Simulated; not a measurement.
Pulling on the In1–H2 bond in H6InN (SMILES N.[InH3]) (multiplicity 1 held, fragments rigid). Energies count from the point at 1.741 Å.
Geometry at that point (charge 0, multiplicity 1):
```
atom    x (Å)    y (Å)    z (Å)
----  -------  -------  -------
In    -0.3196  -0.0495   0.2361
H      0.5399  -0.8025   1.5501
H     -0.7235   1.6402   0.3527
H     -1.2110  -1.0539  -0.8723
N      1.6192   0.2510  -1.1964
H      1.3560   0.6955  -2.0691
H      2.0478  -0.6421  -1.4135
H      2.3147   0.8332  -0.7427
```

Restricted levels (R-, RO-) in cc, def2 and unpolarised 6-31G sets keep to the state of the molecule at rest. Unrestricted levels (U-) break spin symmetry where that is lower. Active spaces are followed from a long bond inwards. Curves can end on different states.

Frozen-core correlation. Filled d and f shells under p-block atoms count as core.

Codes used: the program with Gaussian orbitals.  In def2 rows elements past Kr take small-core potentials, without spin–orbit coupling.

```csv
level,energy at R = 5.572 Å (kcal/mol)
U-HF/def2-TZVPP,58.40
R-PBE/def2-TZVPP,92.72
U-PBE/def2-TZVPP,73.96
R-B3LYP/def2-TZVPP,?
U-CCSD/def2-TZVPP,76.49
R-CCSD(T)/def2-TZVPP,60.17
"SC-NEVPT2 on CASSCF(2,2)/def2-TZVPP",73.74
"FIC-MRCISD on CASSCF(2,2)/def2-TZVPP",75.83
"FIC-MRCISD+Q on CASSCF(2,2)/def2-TZVPP",77.13
```

The R-CCSD(T) value lies well below the U-CCSD and multireference ones because coupled cluster on a closed-shell reference breaks down at so long a bond: it is a failure of the method, not the bond's true energy.

What belongs in the gaps?


- R-B3LYP/def2-TZVPP, energy at R = 5.572 Å (kcal/mol): 101.87

Doubts at one or more of the structures used: a spin-contaminated determinant (U-HF/def2-TZVPP, U-PBE/def2-TZVPP, U-CCSD/def2-TZVPP); a restricted determinant that unrestricted orbitals would lower (R-PBE/def2-TZVPP, R-B3LYP/def2-TZVPP, R-CCSD(T)/def2-TZVPP); other coupled-cluster roots lie near (R-CCSD(T)/def2-TZVPP); T1 above 0.05 (R-CCSD(T)/def2-TZVPP).
